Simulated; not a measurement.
Starting geometry of a relaxation: AlBCl4, start arrangement: two monomers face to face.

```xyz
6

Al     0.0000     0.0000    -1.5250
B      0.0000     0.0000     1.5250
Cl     2.2300     0.0000    -1.5250
Cl    -2.2300     0.0000    -1.5250
Cl     0.0000     1.8600     1.5250
Cl     0.0000    -1.8600     1.5250
```
Charge 0, spin multiplicity 1.

Calculation: PBE0-D3(BJ)/def2-TZVP, restricted as run.

After 10 energy evaluations the energy has fallen by 129.9 kcal/mol and the atoms rearrange to a network that is three-dimensional, 5 bonds (1 Al with 3 neighbours, 1 B with 3 neighbours, 4 Cl with 1 neighbour), SMILES Cl[B](Cl)[Al]([Cl])[Cl]. Against the start: Newly counted as bonds: Al1–B2 (3.05 → 2.11 Å). The end point (C2v): very flat minimum (lowest mode 8 cm⁻¹; its symmetry is not resolved).

Final geometry:
```xyz
6

Al     0.0001     0.0000    -0.9968
B      0.0000     0.0000     1.1153
Cl     1.7903     0.0000    -2.0692
Cl    -1.7902     0.0000    -2.0692
Cl    -0.0001     1.4977     2.0100
Cl    -0.0001    -1.4977     2.0100
```

Bonds are judged by distance (1.2 times the sum of covalent radii, 1.32 for bridging hydrogen, 1.5 where pieces are held stiffly; atoms across a flat four-ring of two O, N, S or halogen bridges, and doubly bridged s-block atoms, are not joined).
